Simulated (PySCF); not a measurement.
Isomers of C7H14. Method used: TDDFT PBE0/def2-SVPD, vertical, gas phase, core orbitals frozen in the response in PySCF. Geometries: GFN2-xTB; one conformer of each isolated species. Triplets are in the Tamm–Dancoff approximation.

A. `C/C=C(/C)C(C)C`
B. `C=CCC(C)(C)C`
C. `C=C(C)[C@H](C)CC`
D. `CC[C@@H]1CC[C@@H]1C`

Lowest singlet levels (six at most, fewer where fewer were computed) with oscillator strengths:

1. 6.21 eV (f 0.003); 6.75 eV (f 0.238); 6.83 eV (f 0.079); 6.97 eV (f 0.024); 7.31 eV (f 0.053); 7.76 eV (f 0.001); T1 4.19 eV
2. 6.72 eV (f 0.012); 7.12 eV (f 0.287); 7.38 eV (f 0.009); 7.51 eV (f 0.007); 7.63 eV (f 0.073); 7.80 eV (f 0.006); T1 4.40 eV
3. 7.08 eV (f 0.059); 7.30 eV (f 0.314); 7.65 eV (f 0.003); 7.73 eV (f 0.027); 7.75 eV (f 0.035); 8.18 eV (f 0.007); T1 4.43 eV
4. 7.68 eV (f 0.012); 7.71 eV (f 0.014); 8.12 eV (f 0.002); 8.15 eV (f 0.006); 8.17 eV (f 0.008); 8.23 eV (f 0.015); T1 7.52 eV

Problem. Match each spectrum to its molecule.

Solution. 1 = A, 2 = C, 3 = B, 4 = D.
- A: S1 at 6.21 eV, HOMO→LUMO+1 (75%), HOMO→LUMO (21%); Löwdin shares by element: HOMO carbon 78% or more (atoms not listed hold the other 22%); LUMO carbon 61% or more (atoms not listed hold the other 39%); HOMO -6.59 and LUMO 0.68 eV.
- B: S1 at 7.08 eV, HOMO→LUMO+1 (65%), HOMO→LUMO (26%); Löwdin shares by element: HOMO carbon 82% or more (atoms not listed hold the other 18%); LUMO carbon 69% or more, hydrogen 6% or more (atoms not listed hold the other 25%); HOMO -7.38 and LUMO 0.33 eV.
- C: S1 at 6.72 eV, HOMO→LUMO+1 (95%); Löwdin shares by element: HOMO carbon 80% or more (atoms not listed hold the other 20%); LUMO carbon 62% or more, hydrogen 14% or more (atoms not listed hold the other 24%); HOMO -7.06 and LUMO 0.54 eV.
- D: S1 at 7.68 eV, HOMO→LUMO (95%); Löwdin shares by element: HOMO carbon 64% or more (atoms not listed hold the other 36%); LUMO carbon 32% or more (atoms not listed hold the other 68%); HOMO -8.01 and LUMO 0.79 eV.

Without π bonds the low states may be Rydberg-like; a valence basis with one diffuse set may place them up to an eV too high.

Timing: 4 timed runs behind this (TDDFT PBE0/def2-SVPD; inputs of 21 atoms) needed 40 s to 2.3 min of wall time each, on one thread of various AMD EPYC and Arm Neoverse processors. The hosts were shared, so the times are rough.
